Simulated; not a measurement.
Ionisation ladder of tungsten, from W+ to W22+. Each ion is in the ground configuration listed by NIST, and IE = E(next ion) - E(this ion). Method: scalar-relativistic Kohn-Sham, SCAN, spin-polarised, spherical densities, finite nucleus; open shells are filled with parallel spins first (spin-orbit coupling, left out, can overturn this in heavy ions); meta-GGA in the generalised Kohn-Sham scheme; Fermi nuclear charge, rms radius 5.3658 fm; computed with a radial shooting solver on a logarithmic mesh with Libxc functionals.

species           configuration  E (hartree)  IE, Delta-SCF (eV)  -e(HOMO) (eV)     HOMO  IE, NIST (eV)       kind  error (eV)
W+            [Xe] 4f14 5d4 6s1  -16142.2420              16.935         12.859    5d up           16.4  semi-emp.      +0.565
W2+               [Xe] 4f14 5d4  -16141.6196              26.548         21.095    5d up           26.0  semi-emp.      +0.548
W3+               [Xe] 4f14 5d3  -16140.6440              38.161         32.195    5d up           38.2  semi-emp.      -0.039
W4+               [Xe] 4f14 5d2  -16139.2416              50.668         44.294    5d up           51.6  semi-emp.      -0.932
W5+               [Xe] 4f14 5d1  -16137.3796              63.820         57.182    5d up          64.77  semi-emp.      -0.950
W6+                   [Xe] 4f14  -16135.0342              123.36         109.64       4f          122.0  semi-emp.        +1.4
W7+                   [Xe] 4f13  -16130.5008              145.59         137.30  4f down            141  semi-emp.        +4.4
W8+      [Kr] 4d10 4f14 5s2 5p4  -16125.1504              161.27         151.00  4f down            160  semi-emp.        +1.1
W9+      [Kr] 4d10 4f14 5s2 5p3  -16119.2237              184.35         172.54  4f down            179  semi-emp.        +5.4
W10+     [Kr] 4d10 4f14 5s2 5p2  -16112.4489              210.91         193.83    5p up            209  semi-emp.        +2.0
W11+     [Kr] 4d10 4f13 5s2 5p2  -16104.6981              215.96         217.34    5p up            232  semi-emp.       -15.6
W12+         [Kr] 4d10 4f14 5s2  -16096.7618              258.96         242.63       4f            258  semi-emp.        +0.7
W13+         [Kr] 4d10 4f13 5s2  -16087.2451              292.57         275.54  4f down            291  semi-emp.        +1.9
W14+         [Kr] 4d10 4f12 5s2  -16076.4934              327.53         309.84  4f down            325  semi-emp.        +2.2
W15+         [Kr] 4d10 4f11 5s2  -16064.4568              364.46         345.46  4f down            362  semi-emp.        +2.6
W16+         [Kr] 4d10 4f11 5s1  -16051.0632              392.08         372.88  4f down            388  semi-emp.        +4.2
W17+             [Kr] 4d10 4f11  -16036.6543              420.62         401.63  4f down            421  semi-emp.        -0.1
W18+             [Kr] 4d10 4f10  -16021.1969              459.40         439.86  4f down            462  semi-emp.        -2.7
W19+              [Kr] 4d10 4f9  -16004.3141              499.32         479.22  4f down            503  semi-emp.        -3.3
W20+              [Kr] 4d10 4f8  -15985.9646              540.26         519.66  4f down            543  semi-emp.        -3.1
W21+              [Kr] 4d10 4f7  -15966.1104              597.15         575.38    4f up            595  semi-emp.        +2.6
W22+              [Kr] 4d10 4f6  -15944.1656              641.52         619.23    4f up            641  semi-emp.        +0.9

Reference values: NIST Atomic Spectra Database (exp. = measured, semi-emp. = semi-empirical, theory = theoretical value adopted there). Errors are taken from the NIST values before rounding. The ionisation energy per charge of the ion left behind rises most, in proportion, at W6+ ([Xe] 4f14), from 10.637 to 17.623 eV. Against the entries that are not theoretical the mean signed error is +0.3 % and the largest -6.8 %. Open shells are spherical and high-spin; term and fine-structure splittings are not resolved. Spin-orbit splitting is averaged out at the scalar-relativistic level.

Time and hardware: 23 timed runs behind this took 0.19 to 0.27 s of wall time each (median 0.23 s), on one thread (processor not recorded).
